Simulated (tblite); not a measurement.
Species: C6H6F2.
InChI=1S/C6H6F2/c7-5-1-2-6(8,3-5)4-5/h1-2H,3-4H2/t5-,6+

Method: GFN2-xTB as coded in tblite; computed harmonic values from a numerical Hessian at the method's own geometry, unscaled. The method is semi-empirical: single wavenumbers can be off by several per cent or more.

Harmonic wavenumbers (cm⁻¹): 273.1, 276.3, 380.2, 395.3, 462.6, 524.3, 555.7, 579.2, 619.7, 756.3, 768.8, 810.8, 906.0, 937.9, 944.1, 951.6, 1018.3, 1020.8, 1027.6, 1098.9, 1113.9, 1126.3, 1168.8, 1172.1, 1206.4, 1300.5, 1302.0, 1459.4, 1487.2, 1634.6, 3022.1, 3024.2, 3031.2, 3038.0, 3172.7, 3190.1.

A = 4264, B = 1835, C = 1596 MHz; mass 116.044 u (most abundant isotopes); point group C2v, symmetry number 2.

Problem. What is the zero-point energy?

Solution. Half the sum of the wavenumbers: 22878 cm⁻¹ = 273.69 kJ/mol.

Problem. Give the ideal-gas entropy at 200 K and 1 bar in the rigid-rotor, harmonic-oscillator model (classical rotation).

Solution. Translation 159.85, rotation 104.92, vibration 17.32: S = 282.1 J/(mol K).

Problem. And Cp and H(200 K) − H(0)?

Solution. Cp = 74.31 J/(mol K), of which vibrations give 41.05 (their classical limit is 36 R = 299.3); H(200 K) − H(0) = 9.20 kJ/mol without the zero-point energy, 2.55 from vibrations.

Problem. What must be added to the electronic energy to get the Gibbs energy at 200 K and 1 bar?

Solution. ZPE + [H(200 K) − H(0)] − T·S = 273.69 + 9.20 − 56.42 = 226.47 kJ/mol.

Problem. Which modes carry the vibrational entropy at 200 K?

Solution. 273.1 cm⁻¹: 3.92; 276.3 cm⁻¹: 3.85; 380.2 cm⁻¹: 2.14; 395.3 cm⁻¹: 1.96; 462.6 cm⁻¹: 1.33; 524.3 cm⁻¹: 0.93 J/(mol K); the other 30 give 3.19 together.

Problem. How do the functions run with temperature in this model?

Solution. 
```json
{"T (K)": "100", "S (J/(mol K))": "243.9", "Cp (J/(mol K))": "41.6", "H − H(0) (kJ/mol)": "3.51", "G − H(0) (kJ/mol)": "-20.89", "ln q(vib)": "0.05"}
{"T (K)": "300", "S (J/(mol K))": "319.6", "Cp (J/(mol K))": "113.7", "H − H(0) (kJ/mol)": "18.59", "G − H(0) (kJ/mol)": "-77.30", "ln q(vib)": "1.52"}
{"T (K)": "500", "S (J/(mol K))": "394.4", "Cp (J/(mol K))": "180.2", "H − H(0) (kJ/mol)": "48.44", "G − H(0) (kJ/mol)": "-148.76", "ln q(vib)": "4.27"}
{"T (K)": "800", "S (J/(mol K))": "492.8", "Cp (J/(mol K))": "236.5", "H − H(0) (kJ/mol)": "111.90", "G − H(0) (kJ/mol)": "-282.34", "ln q(vib)": "9.06"}
{"T (K)": "1000", "S (J/(mol K))": "548.1", "Cp (J/(mol K))": "258.7", "H − H(0) (kJ/mol)": "161.55", "G − H(0) (kJ/mol)": "-386.55", "ln q(vib)": "12.21"}
```

q(vib) and H(0) count from the zero-point level.

Hindered rotation and anharmonicity are outside this model.

Time and hardware: the GFN2-xTB harmonic vibrations run behind this (14 atoms in its input) took 0.28 s (wall time) on one thread of Arm Neoverse V2. The host was shared with other jobs, which can slow a run.
